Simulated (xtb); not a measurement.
C3H7O2, charge -1, singlet, from a rough starting geometry (a state made from the parent by changing its charge); GFN2-xTB (xtb).

Here is a job for xtb.
```
$ xtb mol.xyz --gfn 2 --chrg -1 --opt vtight --json

# file mol.xyz
12

C      1.16908579     0.84525006     0.04139710
C      0.59056939    -0.60216980     0.23325015
O      0.95401978    -1.27426112     1.24688382
C     -0.96323952    -0.48385910     0.12017819
O     -1.46867536     0.16513896    -1.14200871
H      0.87059979     1.47065137     0.95512852
H      2.26348965     0.78424814    -0.01738387
H      0.83385529     1.34142147    -0.87480093
H      0.89898212    -1.10806295    -0.81886981
H     -1.34348238     0.14269612     0.99023017
H     -1.34010955    -1.48164787     0.26859976
H     -2.43867350     0.16301873    -1.03458991
```

It wrote (shortened):

```
   ID    Z sym.   atoms
    1    6 C      1, 2, 4
    2    8 O      3, 5
    3    1 H      6-12

           -------------------------------------------------
          |                Calculation Setup                |
           -------------------------------------------------

           -------------------------------------------------
          |                 G F N 2 - x T B                 |
           -------------------------------------------------

          ...................................................
          :                      SETUP                      :
          :.................................................:
          :  # basis functions                  27          :
          :  # atomic orbitals                  27          :
          :  # shells                           17          :
          :  # electrons                        32          :
          :  max. iterations                   250          :
          :  Hamiltonian                  GFN2-xTB          :
          :  restarted?                      false          :
          :  GBSA solvation                  false          :
          :  PC potential                    false          :
          :  electronic temp.          300.0000000     K    :
          :  accuracy                    1.0000000          :
          :  -> integral cutoff          0.2500000E+02      :
          :  -> integral neglect         0.1000000E-07      :
          :  -> SCF convergence          0.1000000E-05 Eh   :
          :  -> wf. convergence          0.1000000E-03 e    :
          :  Broyden damping             0.4000000          :
          :  net charge                         -1          :
          :  unpaired electrons                  0          :
          ...................................................

 iter      E             dE          RMSdq      gap      omega  full diag
   1    -18.3299119 -0.183299E+02  0.446E+00    9.46       0.0  T
   2    -18.3999325 -0.700206E-01  0.217E+00    7.52       1.0  T
   3    -18.4024919 -0.255942E-02  0.112E+00    6.98       1.0  T
   4    -18.4028964 -0.404504E-03  0.273E-01    6.57       1.0  T
   5    -18.4030192 -0.122820E-03  0.104E-01    6.75       1.0  T
   6    -18.4030367 -0.174662E-04  0.382E-02    6.78       1.0  T
   7    -18.4030381 -0.141475E-05  0.113E-02    6.78       2.6  T
   8    -18.4030384 -0.295582E-06  0.525E-03    6.78       5.5  T
   9    -18.4030384 -0.343737E-07  0.150E-03    6.78      19.2  T
  10    -18.4030384 -0.301953E-08  0.506E-04    6.78      57.1  T
  11    -18.4030384 -0.560362E-09  0.228E-04    6.78     126.8  T

   *** convergence criteria satisfied after 11 iterations ***

         :::::::::::::::::::::::::::::::::::::::::::::::::::::
         ::                     SUMMARY                     ::
         :::::::::::::::::::::::::::::::::::::::::::::::::::::
         :: total energy             -18.261517617948 Eh    ::
         :: gradient norm              0.087364814584 Eh/a0 ::
         :: HOMO-LUMO gap              6.780557715112 eV    ::
         ::.................................................::
         :: SCC energy               -18.403033158707 Eh    ::
         :: -> isotropic ES            0.211042488893 Eh    ::
         :: -> anisotropic ES          0.009675518273 Eh    ::
         :: -> anisotropic XC         -0.001159663520 Eh    ::
         :: -> dispersion             -0.006850243133 Eh    ::
         :: repulsion energy           0.141515540758 Eh    ::
         :: add. restraining           0.000000000000 Eh    ::
         :: total charge              -1.000000000000 e     ::
         :::::::::::::::::::::::::::::::::::::::::::::::::::::

      -----------------------------------------------------------
     |                   =====================                   |
     |                        A N C O P T                        |
     |                   =====================                   |
[...]
 * total energy  :   -18.2687056 Eh     change       -0.7187982E-02 Eh
 * total energy  :   -18.2699954 Eh     change       -0.1289779E-02 Eh
 * total energy  :   -18.2702260 Eh     change       -0.2305748E-03 Eh
 * total energy  :   -18.2702781 Eh     change       -0.5217909E-04 Eh
 * total energy  :   -18.2702813 Eh     change       -0.3216971E-05 Eh
 * total energy  :   -18.2702854 Eh     change       -0.4074580E-05 Eh
 * total energy  :   -18.2702870 Eh     change       -0.1583321E-05 Eh
 * total energy  :   -18.2702883 Eh     change       -0.1281295E-05 Eh
 * total energy  :   -18.2702892 Eh     change       -0.8797634E-06 Eh
 * total energy  :   -18.2702895 Eh     change       -0.3152269E-06 Eh
 * total energy  :   -18.2702896 Eh     change       -0.1362501E-06 Eh
 * total energy  :   -18.2702897 Eh     change       -0.6687831E-07 Eh
   *** GEOMETRY OPTIMIZATION CONVERGED AFTER 13 ITERATIONS ***
         :: total energy             -18.270289687096 Eh    ::
[...]
        16        2.0000           -0.0969437              -2.6380 (HOMO)
        17                          0.2033847               5.5344 (LUMO)
        18                          0.2854972               7.7688
        19                          0.2906470               7.9089
        20                          0.3033927               8.2557
        21                          0.3130671               8.5190
        22                          0.3535024               9.6193
        23                          0.3731567              10.1541
        24                          0.3937007              10.7131
        25                          0.4164947              11.3334
        26                          0.4240205              11.5382
        27                          0.6130331              16.6815
      -------------------------------------------------------------
                  HL-Gap            0.3003284 Eh            8.1724 eV
             Fermi-level            0.0532205 Eh            1.4482 eV

     #   Z          covCN         q      C6AA      α(0)
     1   6 C        3.747    -0.100    22.471     6.762
     2   6 C        3.705     0.187    17.759     6.025
     3   8 O        0.856    -0.765    30.550     7.410
     4   6 C        3.666     0.073    19.606     6.350
     5   8 O        1.653    -0.475    22.371     6.385
     6   1 H        0.925    -0.005     3.147     2.774
     7   1 H        0.925    -0.006     3.171     2.785
     8   1 H        0.925    -0.012     3.281     2.833
     9   1 H        0.912    -0.105     5.761     3.754
    10   1 H        0.923    -0.022     3.471     2.914
    11   1 H        0.923    -0.017     3.368     2.870
    12   1 H        0.805     0.248     0.900     1.490

 Mol. C6AA /au·bohr⁶  :       1292.105002
 Mol. C8AA /au·bohr⁸  :      25852.449567
 Mol. α(0) /au        :         52.351275

Wiberg/Mayer (AO) data.
largest (>0.10) Wiberg bond orders for each atom

 ---------------------------------------------------------------------------
     #   Z sym  total        # sym  WBO       # sym  WBO       # sym  WBO
 ---------------------------------------------------------------------------
     1   6 C    3.985 --     7 H    0.991     6 H    0.991     8 H    0.990
                             2 C    0.933
     2   6 C    3.975 --     3 O    1.214     1 C    0.933     9 H    0.911
                             4 C    0.903
     3   8 O    1.433 --     2 C    1.214
     4   6 C    3.899 --    11 H    0.977    10 H    0.976     5 O    0.957
                             2 C    0.903
     5   8 O    1.929 --     4 C    0.957    12 H    0.924
     6   1 H    1.000 --     1 C    0.991
     7   1 H    1.000 --     1 C    0.991
     8   1 H    1.000 --     1 C    0.990
     9   1 H    0.989 --     2 C    0.911
    10   1 H    1.000 --     4 C    0.976
    11   1 H    1.000 --     4 C    0.977
    12   1 H    0.938 --     5 O    0.924
 ---------------------------------------------------------------------------

Topologies differ in total number of bonds
Writing topology from bond orders to xtbtopo.mol

molecular dipole:
                 x           y           z       tot (Debye)
 q only:       -1.501       1.548      -1.121
   full:       -1.890       1.771      -1.315       7.384
molecular quadrupole (traceless):
                xx          xy          yy          xz          yz          zz
 q only:        3.689       4.478      -1.321      -5.039       5.983      -2.368
  q+dip:        6.118       5.922      -1.644      -6.783       8.546      -4.474
   full:        6.185       5.798      -1.935      -6.416       7.949      -4.250

optimized geometry written to: xtbopt.xyz

           -------------------------------------------------
          | TOTAL ENERGY              -18.270289687096 Eh   |
          | GRADIENT NORM               0.000043772865 Eh/α |
          | HOMO-LUMO GAP               8.172351712810 eV   |
           -------------------------------------------------
```
